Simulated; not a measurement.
Input:

```yaml
crystal:
  periodic: [false, false, false]
  atoms:
    - { symbol: B, position_ang: [0.000166, -0.257546, -0.009858] }
    - { symbol: H, position_ang: [0.049785, -0.394495, 1.183285] }
    - { symbol: F, position_ang: [1.133661, -0.333547, -0.667905] }
    - { symbol: H, position_ang: [-1.02822, -0.097194, -0.618693] }
    - { symbol: Br, position_ang: [0.030192, 2.775312, 1.129071] }
    - { symbol: H, position_ang: [0.072916, 1.392171, 1.7083] }
basis:
  gaussian: { orbitals: def2-SVP }
hamiltonian:
  xc: pbe0
  dispersion: d4
relax:
  f_tol: 0.03
  max_steps: 50
output:
  orbitals: {}
```

Command:

```bash
$ dft run input.yaml --threads 1 --pin off --max-ram 2048MiB --backend cpu --events-out ev --progress --plain --runs-dir out
```

Hardware: 1 thread of Arm Neoverse V1 (shared host).

Q: Roughly how long does this run take, and how much memory?

A: 83 s, with a peak of 0.14 GiB, for 33 ionic steps.
